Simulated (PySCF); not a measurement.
Ga(H)2(OH)(AsH3) (AsGaH6O), SMILES [AsH3].[OH][GaH2] (of its parts, which are bonded in the computed structure), neutral, multiplicity 1. Atoms are numbered in the order given.

```xyz
9

Ga    -0.9162    -0.1687     0.9274
H     -0.2976    -1.2058     1.9356
H     -2.2153    -0.3564     0.0744
O     -0.4331     1.5736     1.1168
H      0.2113     1.7174     1.8163
As     0.9055    -0.2249    -1.1091
H      2.2768     0.2584    -0.6922
H      0.6251     0.8912    -2.0876
H      1.3867    -1.2406    -2.1297
```
Charge 0, spin multiplicity 1.

Coordinates come from a PBE0-D3(BJ)/def2-SVP optimisation. The structure was generated by enumeration; whether it is a known compound was not checked.

The numbers are results of PBE/def2-TZVP (PySCF), not measurements.

The molecule is in vacuum.

- total energy = -4238.87530 hartree
- highest occupied level = -6.31 eV
- lowest empty level = -0.96 eV
- orbital gap = 5.35 eV
- dipole moment = 2.93 D
- quadrupole, principal values (traceless, Buckingham form, about the centre of nuclear charge) = -6.55, 0.81, 5.74 D·Å
- mean static polarisability = 70.8 bohr³ (10.49 Å³)
- polarisability, principal values = 62.9, 64.1, 85.2 bohr³
